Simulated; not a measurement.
Values are calculated unless marked as measured or tabulated.
All-electron atom: Md21+ in [Hg] (the NIST ground configuration). Level of theory: Dirac Kohn-Sham, BLYP, spin-unpolarised, spherical densities, finite nucleus; Fermi nuclear charge, rms radius 5.89 fm (estimated from 0.836 A^(1/3) + 0.57 fm) (a radial shooting solver on a logarithmic mesh with Libxc functionals).

Unscreened Slater integrals over Kohn-Sham orbitals (hartree). Large and small components are both included.

integral,value
"F0(6s1/2,6s1/2)",0.90019
"F0(6s1/2,5d5/2)",1.0273
"G2(6s1/2,5d5/2)",0.18640
"F0(6s1/2,5d3/2)",1.0347
"G2(6s1/2,5d3/2)",0.16862
"F0(6s1/2,5p3/2)",1.0480
"G1(6s1/2,5p3/2)",0.12620
"F0(5d5/2,5d5/2)",1.3128
"F2(5d5/2,5d5/2)",0.69736
"F4(5d5/2,5d5/2)",0.48109
"F0(5d5/2,5d3/2)",1.3316
"F2(5d5/2,5d3/2)",0.70583
"G2(5d5/2,5d3/2)",0.70251
"G4(5d5/2,5d3/2)",0.48478
"F0(5d5/2,5p3/2)",1.3654
"F2(5d5/2,5p3/2)",0.72372
"G1(5d5/2,5p3/2)",0.91549
"G3(5d5/2,5p3/2)",0.58308
"F0(5d3/2,5d3/2)",1.3516
"F2(5d3/2,5d3/2)",0.71672
"F0(5d3/2,5p3/2)",1.3875
"F2(5d3/2,5p3/2)",0.73824
"G1(5d3/2,5p3/2)",0.93761
"G3(5d3/2,5p3/2)",0.59827
"F0(5p3/2,5p3/2)",1.4275
"F2(5p3/2,5p3/2)",0.76821

Timing: the run behind this took 0.15 s on one thread (processor not recorded).
